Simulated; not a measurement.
## Energy profile

The step: SiH₃Cl ([SiH3][Cl]) + CH₄O ([CH3][OH]) → CH₅ClOSi ([CH3][O][SiH2][Cl]) + H₂; bonds formed: Si1–O7, H2–H6; bonds broken: Si1–H2, H6–O7 (atoms numbered as in the saddle structure below).

```
atom    x (Å)    y (Å)    z (Å)
 Si1  -0.5153  -0.4835  -1.0509
  H2   1.1079  -0.3038  -1.5816
  H3  -0.2847  -1.9191  -0.7594
  H4  -1.8089  -0.1442  -0.3867
 Cl5  -1.1084  -0.1283  -3.0139
  H6   1.1965   0.1893  -0.6016
  O7   0.3971   0.5664   0.1292
  C8   0.2830   0.5548   1.5494
  H9   0.6865   1.4869   1.9430
 H10  -0.7759   0.4770   1.8020
 H11   0.8221  -0.2956   1.9705
```

Electronic energies by CCSD(T) at an estimated basis limit (MP2 extrapolated from triple and quadruple zeta, plus CCSD(T) − MP2 in triple zeta), on PBE0-D4/def2-TZVP structures; CH7ClOSi, closed shell; no counterpoise correction. Program: an electronic-structure code. Basis: def2-TZVPP and def2-QZVPP. Cores are frozen in the correlated methods. Extrapolation: Hartree–Fock as exp(−7.88 √X), correlation as X^−2.97.

Problem. Give the profile in kJ/mol, counted from the separated reactants. (Judge from chemistry; the value comes from the calculation.)

Solution. Computed:
```tsv
point	kJ/mol
separated: SiH3Cl (linked as [SiH3][Cl]; Si1, H2, H3, H4, Cl5; singlet) + CH4O (linked as [CH3][OH]; H6, O7, C8, H9, H10, H11; singlet)	0.0
start structure	-20.6
saddle	138.3
end structure	-82.4
separated: CH5ClOSi (linked as [CH3][O][SiH2][Cl]; Si1, H3, H4, Cl5, O7, C8, H9, H10, H11; singlet) + H2 (H2, H6; singlet)	-79.0
```

T1 diagnostic: at most 0.012.

For scale, one of the runs: CCSD(T)/def2-TZVPP, 244 basis functions, launched by `dft run in.yaml --threads 4 --pin off --events-out ev --progress --plain --max-ram 9574MiB`. Hardware: 4 CPU threads of an Arm Neoverse V1, shared host. Wall time 110 s; peak host memory 4.7 GiB.
